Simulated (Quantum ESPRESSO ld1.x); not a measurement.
Ni3+, 25 electrons, occupied as [Ar] 3d6.75 4f0.25 (fractional occupations, a model configuration).

Calculated with ld1.x of Quantum ESPRESSO 7.5: Dirac Kohn-Sham, LDA (Slater exchange, VWN5 correlation), spin-unpolarised, spherical densities, point nucleus; open shells fill j = l - 1/2 first.

Energy parts (eV):
part                    energy
total                 -41235.3
kinetic                41887.9
electron-nucleus      -98068.2
Hartree                16564.3
exchange-correlation   -1619.2

Orbitals (lengths in bohr, moments of r in powers of bohr):
\begin{tabular}{lrrrr}
orbital & occ. & eigenvalue (eV) & <r^4> & small-component weight \\ \hline
1s1/2 & 2 & -8237.580 & 0.00004005 & 1.02e-02 \\
2s1/2 & 2 & -1024.211 & 0.008790 & 1.90e-03 \\
2p1/2 & 2 & -900.214 & 0.006370 & 1.89e-03 \\
2p3/2 & 4 & -882.775 & 0.006697 & 1.86e-03 \\
3s1/2 & 2 & -153.884 & 0.6269 & 4.28e-04 \\
3p1/2 & 2 & -115.920 & 0.8030 & 3.86e-04 \\
3p3/2 & 4 & -113.642 & 0.8432 & 3.79e-04 \\
3d3/2 & 4 & -51.122 & 2.154 & 2.73e-04 \\
3d5/2 & 2.75 & -50.843 & 2.192 & 2.72e-04 \\
4s1/2 & 0 & -35.390 & 36.31 & 7.43e-05 \\
4p1/2 & 0 & -27.261 & 64.97 & 5.87e-05 \\
4p3/2 & 0 & -27.011 & 67.26 & 5.80e-05 \\
4f5/2 & 0.25 & -9.969 & 1117 & 1.12e-05 \\
4f7/2 & 0 & -9.969 & 1117 & 1.12e-05 \\
\end{tabular}

The highest occupied level is 4f5/2 at -9.969 eV. The configuration is held as typed, so some empty levels lie below it. Summed over all electrons, <r^2> = 19.37 bohr^2, which gives a Langevin (diamagnetic) susceptibility term of -15.3 x 10^-6 cm^3/mol.

Timing: the calculation behind this took 2 s (wall time) on one thread (processor not recorded).
